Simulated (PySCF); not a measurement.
Work out the structure from these simulated measurements.

Formula: C7H15OPSi.

| Item | Value |
| --- | --- |
| NMR, other nuclei | isotropic shieldings of nuclei other than C and H, by class: 211 (1 O), 426 (1 Si), 320 (1 P) ppm [GIAO PBE0/pcSseg-1] |
| Rotational structure | rotational constants A, B, C: 0.941, 0.639, 0.451 GHz [PBE0-D3(BJ)/def2-SVP] |
| Dipole | 5.11 D [PBE0/pcSseg-1] |
| 13C NMR | chemical shifts (computed TMS as zero) by class: 105.9 (1 C), 82.4 (1 C), 36.0 (1 C), 19.8 (1 C), 17.3 (1 C), 12.4 (1 C), 5.2 (1 C) ppm [GIAO PBE0/pcSseg-1] |
| 1H NMR | chemical shifts (computed TMS as zero) by class: 3.95 (3 H), 1.99 (3 H), 1.74 (1 H), 1.42 (1 H), 1.39 (1 H), 1.34 (1 H), 1.04 (3 H), 0.97 (1 H), 0.84 (1 H) ppm [GIAO PBE0/pcSseg-1] |

The electronic properties come from PySCF, for the isolated species, density fitting. Levels stand in brackets. NMR shifts are as computed; neighbouring signals can stand in another order in a measured spectrum. Geometry: PBE0-D3(BJ)/def2-SVP, one conformer, isolated molecule. NMR values are class means; diastereotopic atoms form classes of their own.

Question: Propose a structure and show how it fits.

Answer: Numbering: `[CH3:1][C:2]#[C:3][P@@:4](=[O:5])([CH2:6][SiH3:7])[CH2:8][CH2:9][CH3:10]`. 7 carbons fall into 7 classes; from least to most shielded: alkyne carbon [C2] (105.9 ppm), alkyne carbon [C3] (82.4 ppm), sp3 carbon bound to phosphorus [C8] (36.0 ppm), chain CH2 carbon [C9] (19.8 ppm), methyl carbon [C10] (17.3 ppm), sp3 carbon bound to silicon [C6] (12.4 ppm), propargylic carbon [C1] (5.2 ppm). Hydrogen classes from least to most shielded: 3 H on an SiH3 silicon, Si7 (3.95 ppm), 3 H on a propargylic carbon, C1 (1.99 ppm), 1 H on an sp3 carbon bound to phosphorus, C8 (1.74 ppm), 1 H on an sp3 carbon bound to phosphorus, C8 (1.42 ppm), 1 H on an sp3 carbon bound to silicon, C6 (1.39 ppm), 1 H on a chain CH2 carbon, C9 (1.34 ppm), 3 H on a methyl carbon, C10 (1.04 ppm), 1 H on an sp3 carbon bound to silicon, C6 (0.97 ppm), 1 H on a chain CH2 carbon, C9 (0.84 ppm). The other shieldings belong to: 211 ppm, phosphoryl oxygen [O5]; 426 ppm, SiH3 silicon [Si7]; 320 ppm, phosphoryl phosphorus [P4]. The optimised geometry has point group C1 and is an asymmetric top. Structure: `[P@@](C#CC)(=O)(C[SiH3])CCC`. Computed isomers that give other values at the same levels: `CCP1CCC(OC)=C1[SiH3]` (rotational constant A: 1.274 GHz; this holds for the one conformer computed); `CC(C)[P@@]1(=O)CC=C([SiH3])C1` (13C chemical shifts (computed TMS as zero) by class: 152.6 (1 C), 143.0 (1 C), 35.9 (1 C), 33.3 (1 C), 32.3 (1 C), 17.4 (1 C), 14.8 (1 C) ppm); `C=CCP(C[SiH3])CC(C)=O` (13C chemical shifts (computed TMS as zero) by class: 210.9 (1 C), 136.1 (1 C), 131.1 (1 C), 40.3 (1 C), 32.6 (1 C), 31.3 (1 C), 2.1 (1 C) ppm). The assignments are read from this structure; whether some other isomer fits the data as well wasn't checked. The mirror image fits equally.

The values belong to the conformer `[CH3:1][C:2]#[C:3][P@@:4](=[O:5])([CH2:6][SiH3:7])[CH2:8][CH2:9][CH3:10]`: C3–P4–C6–Si7 -165°, C3–P4–C8–C9 -55°, P4–C8–C9–C10 174°.

Wall time of the runs with 25 atoms in the input: PBE0/pcSseg-1 NMR shielding (3 runs), 77 s to 2.5 min each; PBE0-D3(BJ)/def2-SVP geometry optimisation (2 runs), 5.4 to 12 min each. They ran on one thread of various Arm Neoverse and Intel Xeon processors. This isn't a like-for-like benchmark. The hosts were shared, so the times are rough.
